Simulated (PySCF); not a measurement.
Al(H)2(OH)(SH2) (AlH₅OS), SMILES S.[OH][AlH2] (of its parts, which are bonded in the computed structure), neutral, multiplicity 1.

The structure is a stationary point at PBE-D3(BJ)/def2-TZVP.

Level of theory: PySCF with TDDFT-M06-2X/def2-SVPD.

Vertical excitations. Gas-phase values at a fixed geometry.

Computed excitation energies, oscillator strengths and character:
| state | energy (eV) | λ (nm) | f | main pairs |
|---|---|---|---|---|
| S1 | 6.41 | 193 | 0.000 | HOMO−1→LUMO+1 58 %, HOMO−1→LUMO+2 13 % |
| S2 | 6.51 | 190 | 0.003 | HOMO→LUMO 42 %, HOMO→LUMO+1 30 %, HOMO→LUMO+2 9 % |
| S3 | 6.76 | 183 | 0.032 | HOMO→LUMO 39 %, HOMO→LUMO+1 30 %, HOMO→LUMO+2 10 %, HOMO−1→LUMO 10 % |
| S4 | 6.99 | 177 | 0.056 | HOMO−1→LUMO 72 % |
| S5 | 7.16 | 173 | 0.021 | HOMO→LUMO+2 64 %, HOMO→LUMO+1 23 % |
| S6 | 7.30 | 170 | 0.018 | HOMO→LUMO+3 63 %, HOMO→LUMO+6 17 % |
| S7 | 7.41 | 167 | 0.015 | HOMO−1→LUMO+2 46 %, HOMO−1→LUMO+1 13 % |
| S8 | 8.00 | 155 | 0.208 | HOMO→LUMO+4 21 %, HOMO−2→LUMO+1 10 %, HOMO−2→LUMO+2 9 %, HOMO−1→LUMO+3 9 % |
| S9 | 8.05 | 154 | 0.187 | HOMO−1→LUMO+3 36 %, HOMO−1→LUMO+4 8 %, HOMO→LUMO+3 7 %, HOMO→LUMO+4 6 % |
| S10 | 8.14 | 152 | 0.180 | HOMO−2→LUMO+1 30 %, HOMO→LUMO+5 8 %, HOMO→LUMO+4 8 %, HOMO−2→LUMO+2 7 % |
| T1 | 6.12 | 203 | 0 | HOMO−1→LUMO+1 51 %, HOMO−1→LUMO+2 15 %, HOMO−3→LUMO+1 10 %, HOMO→LUMO+1 8 % |
| T2 | 6.22 | 199 | 0 | HOMO→LUMO+1 33 %, HOMO→LUMO 20 %, HOMO→LUMO+2 15 %, HOMO→LUMO+7 10 % |
| T3 | 6.52 | 190 | 0 | HOMO−1→LUMO 53 %, HOMO→LUMO 17 % |
| T4 | 6.76 | 183 | 0 | HOMO→LUMO 31 %, HOMO−1→LUMO 19 %, HOMO→LUMO+1 11 %, HOMO→LUMO+6 11 % |
Triplets are in the Tamm–Dancoff approximation, which puts them higher than full response would, so one can lie above its singlet here.
